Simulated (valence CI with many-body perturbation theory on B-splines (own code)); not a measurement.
## Hyperfine factors and g values of Rg⁷⁹⁺

Computed by relativistic CI+MBPT: four valence electrons over a frozen Dirac-Fock core [Ar] 3d10, radial functions for each j: 11 s, 11 p, 10 d, 8 f, 5 g, 2 h, with the one-electron correlation potential Σ1 (screened to all orders), the two-electron term Σ2, the three-electron term Σ3, Breit, model QED; selected single and double excitations, second order for the rest, scaled by the run's own slope (own B-spline code, finite nucleus).

The last digits are not significant, and no measured levels were compared; by estimate large intervals hold to a few tenths of a per cent, small ones and those within an open d or f shell to about a per cent. Among the levels kept, up to 620 cm⁻¹ of a level comes from second order outside the variational space, and about a tenth of that is noise between levels of different J, which matters for small intervals. The start configuration was taken from a lighter ion of the sequence.

A/g_I is the dipole constant over the nuclear g factor μ/I (μ in nuclear magnetons, uniformly magnetised nucleus), B/Q the quadrupole constant per barn. Both hold the static response of the core; the bare values leave it out. Large factors of s and p1/2 electrons are usually good to 5 to 10 %; those of open d and f shells near neutrality can be off by tens of per cent, and small factors of p3/2, d and f electrons come from cancelling terms and can be off by a factor of two or in sign, in half-filled shells by more. B is blank for J = 1/2, where it vanishes, and for nearly pure S terms. Energies count from the lowest level. Levels with J = 0 are left out.

Levels are named by their leading jj configuration (3d3/2^4 stands for four electrons in 3d with j = 3/2), which in mixed levels can hold well under half, so a name can repeat and another be missing. Letters in brackets count levels of one name in rising energy.

| Level | E (eV) | g | A/g_I (MHz) | A/g_I bare | B/Q (MHz/b) | B/Q bare |
| --- | --- | --- | --- | --- | --- | --- |
| (4s^2 4p1/2 4p3/2) J=1 | 897.5 | 1.488 | -1770000 | -1740000 | 350000 | 343000 |
| (4s^2 4p1/2 4p3/2) J=2 | 904.3 | 1.153 | 2350000 | 2300000 | 677000 | 662000 |
| (4s 4p1/2^2 4p3/2) J=2 | 1105.1 | 1.496 | 5150000 | 5020000 | 682000 | 667000 |
| (4s 4p1/2^2 4p3/2) J=1 | 1129.2 | 1.120 | -4450000 | -4350000 | 370000 | 362000 |
| (4s^2 4p1/2 4d3/2) J=2 | 1188.3 | 0.749 | 2260000 | 2210000 | 147000 | 145000 |
| (4s^2 4p1/2 4d3/2) J=1 | 1223.3 | 0.839 | -2080000 | -2030000 | 75700 | 74800 |
| (4s^2 4p1/2 4d5/2) J=2 | 1369.4 | 1.279 | -1320000 | -1290000 | 95800 | 93600 |
| (4s^2 4p1/2 4d5/2) J=3 | 1371.9 | 1.098 | 1470000 | 1440000 | 106000 | 103000 |
| (4s 4p1/2^2 4d3/2) J=1 | 1398.2 | 0.472 | -4770000 | -4650000 | 66600 | 65900 |
| (4s 4p1/2^2 4d3/2) J=2 | 1405.8 | 1.100 | 5050000 | 4930000 | 131000 | 130000 |
| (4s 4p1/2^2 4d5/2) J=3 | 1574.8 | 1.325 | 3310000 | 3230000 | 105000 | 102000 |
| (4s 4p1/2^2 4d5/2) J=2 | 1589.0 | 1.040 | -3210000 | -3130000 | 85500 | 83600 |
| (4s^2 4p1/2 4f5/2) J=3 | 1674.2 | 0.811 | 1450000 | 1420000 | 39400 | 34900 |
| (4s^2 4p1/2 4f5/2) J=2 | 1686.3 | 0.877 | -1390000 | -1350000 | 20100 | 16900 |
| (4s^2 4p1/2 4f7/2) J=3 | 1734.2 | 1.192 | -998000 | -972000 | 28700 | 22100 |
| (4s^2 4p1/2 4f7/2) J=4 | 1735.1 | 1.071 | 1080000 | 1060000 | 26400 | 19100 |
| (4s^2 4p3/2^2) J=2 | 1808.5 | 1.316 | 291000 | 279000 | 26900 | 26400 |
| (4s 4p1/2^2 4f5/2) J=2 | 1884.8 | 0.647 | -3260000 | -3180000 | 13900 | 10600 |
| (4s 4p1/2^2 4f5/2) J=3 | 1888.0 | 1.047 | 3300000 | 3220000 | 19600 | 15600 |
| (4s 4p1/2^2 4f7/2) J=4 | 1941.3 | 1.242 | 2500000 | 2440000 | 13000 | 5890 |
| (4s 4p1/2^2 4f7/2) J=3 | 1948.5 | 1.013 | -2420000 | -2360000 | 11900 | 5570 |
| (4s 4p1/2 4p3/2^2) J=2 [a] | 1992.5 | 1.548 | 2840000 | 2760000 | 74500 | 73000 |
| (4s 4p1/2 4p3/2^2) J=3 | 2009.7 | 1.315 | 4870000 | 4750000 | 11400 | 11300 |
| (4s 4p1/2 4p3/2^2) J=1 [a] | 2033.5 | 1.302 | 4110000 | 4000000 | -476000 | -465000 |
| (4s 4p1/2 4p3/2^2) J=2 [b] | 2034.4 | 1.083 | 179000 | 171000 | -36800 | -36100 |
| (4s 4p1/2 4p3/2^2) J=1 [b] | 2037.4 | 1.325 | 3320000 | 3240000 | 405000 | 397000 |
| (4s^2 4p3/2 4d3/2) J=2 | 2115.3 | 1.049 | 122000 | 119000 | -15500 | -15200 |
| (4s^2 4p3/2 4d3/2) J=3 | 2117.4 | 1.064 | 260000 | 254000 | 814000 | 798000 |
| (4s^2 4p3/2 4d3/2) J=1 | 2118.9 | 1.079 | 295000 | 287000 | -334000 | -327000 |
| (4p1/2^2 4p3/2^2) J=2 | 2240.4 | 1.302 | 458000 | 440000 | 27100 | 26500 |
| (4s^2 4p3/2 4d5/2) J=4 | 2259.9 | 1.237 | 144000 | 140000 | 831000 | 813000 |
| (4s^2 4p3/2 4d5/2) J=2 | 2270.5 | 1.210 | 85900 | 85400 | -461000 | -451000 |
| (4s 4p1/2 4p3/2 4d3/2) J=1 [a] | 2278.8 | 1.094 | 1670000 | 1620000 | -322000 | -315000 |
| (4s 4p1/2 4p3/2 4d3/2) J=2 [a] | 2279.9 | 1.060 | 1390000 | 1350000 | -97800 | -95800 |

Cost: the run behind this took 2.2 min of wall time on one thread of AMD EPYC 7R43 (Zen 3). The host was shared with other jobs.
